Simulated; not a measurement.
The numbers below are computed, except where a source is named.
Species: Cs I. Configuration: [Xe] 6s1 (the NIST ground configuration).

Level of theory: scalar-relativistic Kohn-Sham, BP86, spin-unpolarised, spherical densities, point nucleus (a radial shooting solver on a logarithmic mesh with Libxc functionals).

Energy parts (hartree):
part                       energy
total                  -7788.2181
kinetic                 8205.9950
electron-nucleus      -18845.6886
Hartree                 3044.7602
exchange-correlation    -193.2847

Orbitals (lengths in bohr, moments of r in powers of bohr; r(90%) holds 90 % of the orbital's charge):
orbital,occ.,eigenvalue (hartree),r(90%),<1/r>,<r^2>
1s,2,-1315.858,0.0470,59.41,0.0009248
2s,2,-206.4041,0.173,13.65,0.01483
2p,6,-185.1536,0.160,13.00,0.01177
3s,2,-42.91422,0.439,4.917,0.1022
3p,6,-36.07624,0.445,4.668,0.1023
3d,10,-26.03916,0.429,4.423,0.08840
4s,2,-8.09870,0.999,2.018,0.5447
4p,6,-5.91271,1.08,1.855,0.6221
4d,10,-2.73191,1.27,1.583,0.8155
5s,2,-0.98664,2.52,0.7549,3.414
5p,6,-0.50008,3.09,0.6223,4.987
6s,1,-0.08180,8.33,0.2220,35.83
6p,0,-0.03011,11.6,0.1575,69.33
5d,0,-0.01802,9.99,0.2376,44.26

The highest occupied level is 6s at -2.226 eV. Summed over all electrons, <r^2> = 87.36 bohr^2, which gives a Langevin (diamagnetic) susceptibility term of -69.2 x 10^-6 cm^3/mol.

Timing: the calculation behind this took 0.18 s (wall time) on one thread (processor not recorded).
